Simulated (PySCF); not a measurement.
Screening by computed properties: pick the candidate that meets the target.

Species are written as SMILES; each is one conformer at its optimised geometry, gas phase, non-relativistic unless stated. Electronic properties by PySCF.

Dipoles, sizes and rotational constants follow the conformer. The torsions of the flexible species, by atom-mapped SMILES:
- `[H]/[N:8]=[CH:7]/[CH2:6][CH2:5][O:4][SiH2:3][C:2]#[N:1]`: C2–Si3–O4–C5 58°, Si3–O4–C5–C6 178°, O4–C5–C6–C7 -64°, C5–C6–C7–N8 -123°
- `[CH:1]#[C:2][C@@H:3]1[C:4](=[CH2:5])[C@@H:6]1[O:7][SiH2:8][F:9]`: C4–C6–O7–Si8 -37°, C6–O7–Si8–F9 160°
- `[CH2:1]=[N:2][SiH2:3][C:4]#[C:5][CH3:6]`: C1–N2–Si3–C4 -1°

Question: Wanted: HOMO energy between -9.45 eV and -9.2 eV (wB97X-D/def2-SVPD) and electronic spatial extent ⟨r²⟩ about the centre of nuclear charge above 1000 bohr² (wB97X-D/def2-SVPD), at GFN2-xTB geometries. Which candidate meets both?
A. `C=N[SiH2]C#CC`
B. `o1cc(F)nn1`
C. `[CH2+]c1ccccc1`
D. `C(#N)[SiH2]OCC/C=N/[H]`
E. `Cc1nnsc1C`
F. `C1C[SiH2]C1`
G. `C#C[C@@H]1C(=C)[C@@H]1O[SiH2]F`

Answer: G. Computed values:
| species | HOMO energy | electronic spatial extent ⟨r²⟩ about the centre of nuclear charge |
| --- | --- | --- |
| [CH2+]c1ccccc1 | -14.71 eV | 645 bohr² |
| o1cc(F)nn1 | -10.28 eV | 408 bohr² |
| C1C[SiH2]C1 | -9.72 eV | 379 bohr² |
| C(#N)[SiH2]OCC/C=N/[H] | -9.53 eV | 1785 bohr² |
| C#C[C@@H]1C(=C)[C@@H]1O[SiH2]F | -9.38 eV | 1450 bohr² |
| Cc1nnsc1C | -9.06 eV | 823 bohr² |
| C=N[SiH2]C#CC | -8.83 eV | 1050 bohr² |

Question: Wanted: dipole moment below 2 D (wB97X-D/def2-SVPD) and lowest singlet excitation above 5.5 eV (TDDFT wB97X-D/def2-SVPD), at GFN2-xTB geometries. Which candidate meets both?
A. `C1C[SiH2]C1`
B. `F[SiH2]O[C@H]1C(=C)[C@H]1C#C`
C. `C(=N\[H])/CCO[SiH2]C#N`
D. `Cc1nnsc1C`

Answer: A. Computed values:
| species | dipole moment | lowest singlet excitation |
| --- | --- | --- |
| C1C[SiH2]C1 | 0.23 D | 7.13 eV |
| F[SiH2]O[C@H]1C(=C)[C@H]1C#C | 2.91 D | 5.86 eV |
| C(=N\[H])/CCO[SiH2]C#N | 3.17 D | 5.24 eV |
| Cc1nnsc1C | 4.36 D | 4.14 eV |

Question: Wanted: smallest rotational constant below 0.7 GHz (GFN2-xTB) and static isotropic polarisability above 50 au (wB97X-D/def2-SVPD), at GFN2-xTB geometries. Which candidate meets both?
A. `C(#C[SiH2]N=C)C`
B. `[H]/N=C/CCO[SiH2]C#N`
C. `C1C[SiH2]C1`
D. `[SiH2](F)O[C@@H]1[C@H](C#C)C1=C`
E. `FC1=CON=N1`

Answer: B. Computed values:
```csv
species,smallest rotational constant,static isotropic polarisability
[H]/N=C/CCO[SiH2]C#N,0.598 GHz,86.1 au
[SiH2](F)O[C@@H]1[C@H](C#C)C1=C,0.811 GHz,92.6 au
C(#C[SiH2]N=C)C,1.107 GHz,81.2 au
FC1=CON=N1,2.720 GHz,38.4 au
C1C[SiH2]C1,4.068 GHz,60.7 au
```

Question: Wanted: HOMO–LUMO gap above 10.1 eV (wB97X-D/def2-SVPD) and lowest triplet excitation (Tamm–Dancoff) above 5 eV (TDA wB97X-D/def2-SVPD), at GFN2-xTB geometries. Which candidate meets both?
A. `CC1=C(C)SN=N1`
B. `C=N[SiH2]C#CC`
C. `[H]/N=C/CCO[SiH2]C#N`
D. `C1C[SiH2]C1`
E. `c1ccccc1[CH2+]`

Answer: D. Computed values:
| species | HOMO–LUMO gap | lowest triplet excitation (Tamm–Dancoff) |
| --- | --- | --- |
| c1ccccc1[CH2+] | 7.47 eV | 2.20 eV |
| CC1=C(C)SN=N1 | 9.46 eV | 3.44 eV |
| C=N[SiH2]C#CC | 9.98 eV | 3.59 eV |
| [H]/N=C/CCO[SiH2]C#N | 10.18 eV | 4.48 eV |
| C1C[SiH2]C1 | 11.69 eV | 6.49 eV |

Time and hardware: 7 timed runs behind this (TDDFT wB97X-D/def2-SVPD; inputs of 7 to 16 atoms) took 15 s to 2.1 min of wall time each (median 29 s), on one thread of Arm Neoverse N1 or Intel Xeon Platinum 8488C (where recorded). Some hosts were shared with other jobs.
